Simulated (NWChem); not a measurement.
```csv
,SMILES,formula,geometry optimised at
A,FS(F)(F)(F)(F)F,SF6,PBE0/def2-SVP
B,CC(F)(F)Cl,C2H3ClF2,PBE0/def2-SVP
C,BrC(F)(F)Br,CBr2F2,PBE0/def2-SVP
D,Cl[SiH2]Cl,SiH2Cl2,PBE0/def2-SVP
```

Rank by dipole moment, lowest first, as NWChem gives it at B3LYP/def2-SVP.

A (0.00 D), C (0.41 D), D (1.24 D), B (2.02 D)
